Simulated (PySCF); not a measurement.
PySCF input for C₄H₅F, SMILES F[C@H]1C=CC1, CAM-B3LYP/def2-TZVP. Geometry optimised at PBE0-D3(BJ)/def2-SVP. The structure was generated by enumeration; whether it is a known compound was not checked.

```python
import numpy as np
from pyscf import gto, scf, dft, lo
from pyscf.data import radii
from pyscf.prop.polarizability import rks as pol

mol = gto.M(
    atom='''
    F    -1.51419765    0.66576095    0.43019417
    C    -0.51824688    0.18470359   -0.37532359
    C     0.85369557    0.77811301   -0.20018292
    C     1.40979894   -0.41383908    0.06496906
    C     0.10312803   -1.17148363    0.05436693
    H    -0.89099776    0.19229326   -1.41528769
    H     1.24006992    1.79323808   -0.31725390
    H     2.44341447   -0.74394374    0.20183449
    H     0.00260987   -2.01384089   -0.65037718
    H    -0.25757152   -1.48455875    1.04635974
    ''',
    basis='def2-TZVP',
    charge=0,
    spin=0,
    max_memory=1600,
    verbose=4,
)
mf = dft.RKS(mol, xc='cam-b3lyp').density_fit(auxbasis='def2-universal-jkfit')
mf.grids.level = 3
mf.conv_tol = 1e-10
mf.max_cycle = 100
mf.kernel()
mf.analyze()

# [left out here: the lines that compute and print the populations, bond orders and multipoles]
```

Log of the run:

```
PySCF version 2.14.0

[INPUT] verbose = 4
[INPUT] num. atoms = 10
[INPUT] num. electrons = 38
[INPUT] charge = 0
[INPUT] spin (= nelec alpha-beta = 2S) = 0
[INPUT] symmetry False subgroup None
[INPUT] Mole.unit = angstrom
[INPUT] Symbol           X                Y                Z      unit          X                Y                Z       unit  Magmom
[INPUT]  1 F     -1.514197650000   0.665760950000   0.430194170000 AA   -2.861418856960   1.258105859930   0.812949161685 Bohr   0.0
[INPUT]  2 C     -0.518246880000   0.184703590000  -0.375323590000 AA   -0.979344668110   0.349039199324  -0.709258793189 Bohr   0.0
[INPUT]  3 C      0.853695570000   0.778113010000  -0.200182920000 AA    1.613250821054   1.470420482861  -0.378290893616 Bohr   0.0
[INPUT]  4 C      1.409798940000  -0.413839080000   0.064969060000 AA    2.664133887302  -0.782042520842   0.122773729970 Bohr   0.0
[INPUT]  5 C      0.103128030000  -1.171483630000   0.054366930000 AA    0.194883732466  -2.213783220111   0.102738607933 Bohr   0.0
[INPUT]  6 H     -0.890997760000   0.192293260000  -1.415287690000 AA   -1.683741744001   0.363381597000  -2.674506121568 Bohr   0.0
[INPUT]  7 H      1.240069920000   1.793238080000  -0.317253900000 AA    2.343392524111   3.388728847341  -0.599522982950 Bohr   0.0
[INPUT]  8 H      2.443414470000  -0.743943740000   0.201834490000 AA    4.617384157099  -1.405849920685   0.381411908591 Bohr   0.0
[INPUT]  9 H      0.002609870000  -2.013840890000  -0.650377180000 AA    0.004931939521  -3.805607740550  -1.229034747867 Bohr   0.0
[INPUT] 10 H     -0.257571520000  -1.484558750000   1.046359740000 AA   -0.486739630288  -2.805409453327   1.977333336371 Bohr   0.0

nuclear repulsion = 167.205564168513
number of shells = 75
number of NR pGTOs = 270
number of NR cGTOs = 185
basis = def2-TZVP
ecp = {}


[settings echo left out]
init E= -255.938382994397
  HOMO = -0.29517288751736  LUMO = -0.0467647992850893  gap/eV = 6.75953
[...]
MO #123 energy= 3.05540958954726   occ= 0
MO #124 energy= 3.07973563154102   occ= 0
MO #125 energy= 3.1412950882963    occ= 0
MO #126 energy= 3.15491853157365   occ= 0
MO #127 energy= 3.16962011696613   occ= 0
MO #128 energy= 3.1978202554083    occ= 0
MO #129 energy= 3.21777307669355   occ= 0
MO #130 energy= 3.26462367316686   occ= 0
MO #131 energy= 3.29774092715631   occ= 0
MO #132 energy= 3.30237377083957   occ= 0
MO #133 energy= 3.36810508430993   occ= 0
MO #134 energy= 3.39869708955066   occ= 0
MO #135 energy= 3.41062318669662   occ= 0
MO #136 energy= 3.45475004178191   occ= 0
MO #137 energy= 3.4943577720031    occ= 0
MO #138 energy= 3.51953935650634   occ= 0
MO #139 energy= 3.56335760209408   occ= 0
MO #140 energy= 3.62314055641121   occ= 0
MO #141 energy= 3.64719903162381   occ= 0
MO #142 energy= 3.66680489464356   occ= 0
MO #143 energy= 3.72001325844282   occ= 0
MO #144 energy= 3.72649339909407   occ= 0
MO #145 energy= 3.83345115948218   occ= 0
MO #146 energy= 3.90947628888104   occ= 0
MO #147 energy= 3.97059064184424   occ= 0
MO #148 energy= 4.01740856826169   occ= 0
MO #149 energy= 4.03985146414642   occ= 0
MO #150 energy= 4.05613414703154   occ= 0
MO #151 energy= 4.07742840722625   occ= 0
MO #152 energy= 4.11998032340406   occ= 0
MO #153 energy= 4.19319132555889   occ= 0
MO #154 energy= 4.24448024338182   occ= 0
MO #155 energy= 4.34759823765723   occ= 0
MO #156 energy= 4.36875067992605   occ= 0
MO #157 energy= 4.38237170136317   occ= 0
MO #158 energy= 4.44159851059158   occ= 0
MO #159 energy= 4.45389335021157   occ= 0
MO #160 energy= 4.53409023762737   occ= 0
MO #161 energy= 4.5783303983399    occ= 0
MO #162 energy= 4.61707749970197   occ= 0
MO #163 energy= 4.75064244589929   occ= 0
MO #164 energy= 4.80662610782439   occ= 0
MO #165 energy= 4.92644069714298   occ= 0
MO #166 energy= 5.15011936382297   occ= 0
MO #167 energy= 5.37032539059072   occ= 0
MO #168 energy= 5.38447170083468   occ= 0
MO #169 energy= 6.96665445377603   occ= 0
MO #170 energy= 6.96849392958147   occ= 0
MO #171 energy= 7.06973349752383   occ= 0
MO #172 energy= 7.0720200118454    occ= 0
MO #173 energy= 7.35031343259761   occ= 0
MO #174 energy= 7.37965533631784   occ= 0
MO #175 energy= 7.39589956894557   occ= 0
MO #176 energy= 8.46049081386504   occ= 0
MO #177 energy= 8.47704542153057   occ= 0
MO #178 energy= 8.88359518429168   occ= 0
MO #179 energy= 8.90416667995832   occ= 0
MO #180 energy= 9.07743714842941   occ= 0
MO #181 energy= 22.0647385291634   occ= 0
MO #182 energy= 22.4488252313101   occ= 0
MO #183 energy= 22.5465111227776   occ= 0
MO #184 energy= 22.7374030901836   occ= 0
MO #185 energy= 57.2586069485824   occ= 0
 ** Mulliken pop on meta-lowdin orthogonal AOs  **
 ** Mulliken pop  **
pop of  0 F 1s            1.99996
pop of  0 F 2s            1.83755
pop of  0 F 3s            0.00447
pop of  0 F 4s            0.00064
pop of  0 F 5s            0.00002
pop of  0 F 2px           1.74391
pop of  0 F 2py           1.90471
pop of  0 F 2pz           1.81693
pop of  0 F 3px           0.00222
pop of  0 F 3py           0.00286
pop of  0 F 3pz           0.00309
pop of  0 F 4px           0.00013
pop of  0 F 4py           0.00012
pop of  0 F 4pz           0.00012
pop of  0 F 3dxy          0.00123
pop of  0 F 3dyz          0.00084
pop of  0 F 3dz^2         0.00072
pop of  0 F 3dxz          0.00232
pop of  0 F 3dx2-y2       0.00104
pop of  0 F 4dxy          0.00012
pop of  0 F 4dyz          0.00008
pop of  0 F 4dz^2         0.00006
pop of  0 F 4dxz          0.00024
pop of  0 F 4dx2-y2       0.00010
pop of  0 F 4f-3          0.00004
pop of  0 F 4f-2          0.00008
pop of  0 F 4f-1          0.00001
pop of  0 F 4f+0          0.00004
pop of  0 F 4f+1          0.00005
pop of  0 F 4f+2          0.00006
pop of  0 F 4f+3          0.00002
pop of  1 C 1s            1.99990
pop of  1 C 2s            0.96890
pop of  1 C 3s            0.00490
pop of  1 C 4s            0.00037
pop of  1 C 5s            0.00006
pop of  1 C 2px           0.83028
pop of  1 C 2py           0.97959
pop of  1 C 2pz           0.96260
pop of  1 C 3px           0.00873
pop of  1 C 3py           0.00479
pop of  1 C 3pz           0.00597
pop of  1 C 4px           0.00025
pop of  1 C 4py           0.00015
pop of  1 C 4pz           0.00036
pop of  1 C 3dxy          0.00253
pop of  1 C 3dyz          0.00143
pop of  1 C 3dz^2         0.00407
pop of  1 C 3dxz          0.00303
pop of  1 C 3dx2-y2       0.00223
pop of  1 C 4dxy          0.00031
pop of  1 C 4dyz          0.00015
pop of  1 C 4dz^2         0.00025
pop of  1 C 4dxz          0.00039
pop of  1 C 4dx2-y2       0.00027
pop of  1 C 4f-3          0.00040
pop of  1 C 4f-2          0.00021
pop of  1 C 4f-1          0.00005
pop of  1 C 4f+0          0.00054
pop of  1 C 4f+1          0.00073
pop of  1 C 4f+2          0.00022
pop of  1 C 4f+3          0.00026
pop of  2 C 1s            1.99989
pop of  2 C 2s            1.00721
pop of  2 C 3s            0.00339
pop of  2 C 4s            0.00045
pop of  2 C 5s            0.00007
pop of  2 C 2px           1.02239
pop of  2 C 2py           1.08824
pop of  2 C 2pz           1.00231
pop of  2 C 3px           0.00524
pop of  2 C 3py           0.00376
pop of  2 C 3pz           0.00447
pop of  2 C 4px           0.00046
pop of  2 C 4py           0.00078
pop of  2 C 4pz           0.00055
pop of  2 C 3dxy          0.00163
pop of  2 C 3dyz          0.00154
pop of  2 C 3dz^2         0.00215
pop of  2 C 3dxz          0.00041
pop of  2 C 3dx2-y2       0.00142
pop of  2 C 4dxy          0.00035
pop of  2 C 4dyz          0.00006
pop of  2 C 4dz^2         0.00025
pop of  2 C 4dxz          0.00020
pop of  2 C 4dx2-y2       0.00040
pop of  2 C 4f-3          0.00028
pop of  2 C 4f-2          0.00016
pop of  2 C 4f-1          0.00079
pop of  2 C 4f+0          0.00031
pop of  2 C 4f+1          0.00029
pop of  2 C 4f+2          0.00017
pop of  2 C 4f+3          0.00070
pop of  3 C 1s            1.99989
pop of  3 C 2s            1.00584
pop of  3 C 3s            0.00321
pop of  3 C 4s            0.00025
pop of  3 C 5s            0.00005
pop of  3 C 2px           1.05870
pop of  3 C 2py           1.05015
pop of  3 C 2pz           0.95419
pop of  3 C 3px           0.00339
pop of  3 C 3py           0.00470
pop of  3 C 3pz           0.00369
pop of  3 C 4px           0.00050
pop of  3 C 4py           0.00075
pop of  3 C 4pz           0.00049
pop of  3 C 3dxy          0.00156
pop of  3 C 3dyz          0.00132
pop of  3 C 3dz^2         0.00212
pop of  3 C 3dxz          0.00057
pop of  3 C 3dx2-y2       0.00132
pop of  3 C 4dxy          0.00029
pop of  3 C 4dyz          0.00006
pop of  3 C 4dz^2         0.00021
pop of  3 C 4dxz          0.00008
pop of  3 C 4dx2-y2       0.00043
pop of  3 C 4f-3          0.00058
pop of  3 C 4f-2          0.00013
pop of  3 C 4f-1          0.00024
pop of  3 C 4f+0          0.00032
pop of  3 C 4f+1          0.00075
pop of  3 C 4f+2          0.00015
pop of  3 C 4f+3          0.00034
pop of  4 C 1s            1.99989
pop of  4 C 2s            1.01398
pop of  4 C 3s            0.00234
pop of  4 C 4s            0.00086
pop of  4 C 5s            0.00005
pop of  4 C 2px           1.02364
pop of  4 C 2py           1.03409
pop of  4 C 2pz           1.12049
pop of  4 C 3px           0.00296
pop of  4 C 3py           0.00393
pop of  4 C 3pz           0.00225
pop of  4 C 4px           0.00040
pop of  4 C 4py           0.00032
pop of  4 C 4pz           0.00028
pop of  4 C 3dxy          0.00118
pop of  4 C 3dyz          0.00149
pop of  4 C 3dz^2         0.00190
pop of  4 C 3dxz          0.00084
pop of  4 C 3dx2-y2       0.00103
pop of  4 C 4dxy          0.00024
pop of  4 C 4dyz          0.00040
pop of  4 C 4dz^2         0.00033
pop of  4 C 4dxz          0.00009
pop of  4 C 4dx2-y2       0.00029
pop of  4 C 4f-3          0.00024
pop of  4 C 4f-2          0.00017
pop of  4 C 4f-1          0.00062
pop of  4 C 4f+0          0.00029
pop of  4 C 4f+1          0.00029
pop of  4 C 4f+2          0.00040
pop of  4 C 4f+3          0.00021
pop of  5 H 1s            0.88796
pop of  5 H 2s            0.00465
pop of  5 H 3s            0.00267
pop of  5 H 2px           0.00046
pop of  5 H 2py           0.00015
pop of  5 H 2pz           0.00090
pop of  6 H 1s            0.87020
pop of  6 H 2s            0.00484
pop of  6 H 3s            0.00273
pop of  6 H 2px           0.00016
pop of  6 H 2py           0.00075
pop of  6 H 2pz           0.00009
pop of  7 H 1s            0.87229
pop of  7 H 2s            0.00480
pop of  7 H 3s            0.00270
pop of  7 H 2px           0.00081
pop of  7 H 2py           0.00010
pop of  7 H 2pz           0.00010
pop of  8 H 1s            0.88788
pop of  8 H 2s            0.00375
pop of  8 H 3s            0.00227
pop of  8 H 2px           0.00006
pop of  8 H 2py           0.00052
pop of  8 H 2pz           0.00031
pop of  9 H 1s            0.87140
pop of  9 H 2s            0.00435
pop of  9 H 3s            0.00247
pop of  9 H 2px           0.00015
pop of  9 H 2py           0.00012
pop of  9 H 2pz           0.00063
 [note: PySCF takes these on meta-Lowdin orbitals]
 ** Mulliken atomic charges  **
charge of    0F =     -0.32380
charge of    1C =      0.21609
charge of    2C =     -0.15030
charge of    3C =     -0.09625
charge of    4C =     -0.21547
charge of    5H =      0.10322
charge of    6H =      0.12123
charge of    7H =      0.11921
charge of    8H =      0.10521
charge of    9H =      0.12086
Dipole moment(X, Y, Z, Debye):  1.50120, -0.80470, -0.92190
Mulliken charges [-0.2391  0.1655 -0.1806 -0.1267 -0.1877  0.0816  0.1351  0.1327  0.1054
  0.1139] spin [0. 0. 0. 0. 0. 0. 0. 0. 0. 0.]
lowdin charges [ 0.1095 -0.311  -0.129  -0.1228 -0.2051  0.133   0.1295  0.1279  0.1282
  0.1398] spin [0. 0. 0. 0. 0. 0. 0. 0. 0. 0.]
meta_lowdin charges [-0.3238  0.2161 -0.1503 -0.0963 -0.2155  0.1032  0.1212  0.1192  0.1052
  0.1209] spin [0. 0. 0. 0. 0. 0. 0. 0. 0. 0.]
IAO charges [-0.3345  0.1984 -0.178  -0.1225 -0.2742  0.1308  0.1495  0.1475  0.1333
  0.1497] spin [0. 0. 0. 0. 0. 0. 0. 0. 0. 0.]
bond order F1-C2: Mayer 1.024, Wiberg (Lowdin) 1.669
bond order C2-C3: Mayer 1.020, Wiberg (Lowdin) 1.169
bond order C2-C4: Mayer 0.003, Wiberg (Lowdin) 0.421
bond order C3-C4: Mayer 1.813, Wiberg (Lowdin) 1.978
bond order C2-C5: Mayer 1.005, Wiberg (Lowdin) 1.108
bond order C3-C5: Mayer -0.017, Wiberg (Lowdin) 0.384
bond order C4-C5: Mayer 1.023, Wiberg (Lowdin) 1.190
bond order C2-H6: Mayer 0.981, Wiberg (Lowdin) 0.846
bond order C3-H7: Mayer 0.954, Wiberg (Lowdin) 0.874
bond order C4-H8: Mayer 0.947, Wiberg (Lowdin) 0.877
bond order C5-H9: Mayer 0.958, Wiberg (Lowdin) 0.873
bond order C5-H10: Mayer 0.932, Wiberg (Lowdin) 0.858
dipole / D [ 1.5012 -0.8047 -0.9219] traceless quadrupole (Buckingham) / D A [[-1.6374  1.6454  2.2693]
 [ 1.6454  2.1731 -1.4885]
 [ 2.2693 -1.4885 -0.5357]]
ESP charges [-0.267   0.3412 -0.3138 -0.0568 -0.2858  0.0394  0.1767  0.1286  0.099
  0.1385]
Isotropic polarizability 44.4857966184
Polarizability anisotropy 12.907145826
 [note: both in bohr^3. PySCF takes this anisotropy from the diagonal elements only; the tensor is not diagonal in this frame (xy -1.51, xz 1.26, yz -2.60), so the full, rotation-invariant anisotropy is larger]
```

The calculation finished and met its thresholds.
